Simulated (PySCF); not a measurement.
# ¹⁷O chemical shifts

One computed conformer, relativity neglected, no solvent model, fast rotation and ring inversion assumed for equivalent nuclei. GFN2-xTB geometry; GIAO PBE0/pcSseg-1 shieldings; PySCF.

Shieldings were converted by a linear fit to measured shifts: ¹⁷O (scatter 10.7 ppm rms, 12.2 ppm with the 3 outliers that the fit left out vs liquid water, solution or neat liquid). A few per cent of atoms miss by over 2 rms, more outside the fitted compound classes.

Q: Give the ¹⁷O shifts of `C=C(F)[S@](C)=O`, `CCn1nncc1OC`, `CC(C)[C@@H]1C[SiH2]O[Si@@H]1Cl`, `CO[C@H]1OC=C1Cl`.

A: 
| compound | environment | δ (ppm) |
| --- | --- | --- |
| C=C(F)[S@](C)=O | S=O oxygen | 8.3 |
| CCn1nncc1OC | ether oxygen | 30.8 |
| CC(C)[C@@H]1C[SiH2]O[Si@@H]1Cl | oxygen bonded to 2 Si, in a 5-membered ring | 32.1 |
| [CH3:1][O:2][C@H:3]1[O:4][CH:5]=[C:6]1[Cl:7] | O4: ether oxygen | 128.7 |
| [CH3:1][O:2][C@H:3]1[O:4][CH:5]=[C:6]1[Cl:7] | O2: ether oxygen | 29.7 |

Q: Order these by ¹⁷O shift, lowest first.
A. O=C(Cl)c1cccc(F)c1F
B. CCO/C(=C/[SiH3])[SiH2]CCl
C. C=C[P@@](C)(=O)N([SiH3])[SiH3]
D. COc1nnn(C)c1C

A: D (24.0 ppm, ether oxygen), C (71.2 ppm, P=O oxygen), B (127.0 ppm, ether oxygen), A (489.2 ppm, carbonyl oxygen).

Timing: 8 timed runs behind this (PBE0/pcSseg-1 NMR shielding; inputs of 11 to 22 atoms) took 7.6 s to 1.9 min of wall time each (median 68 s), on one thread of Arm Neoverse N1 (where recorded). Some hosts were shared with other jobs.
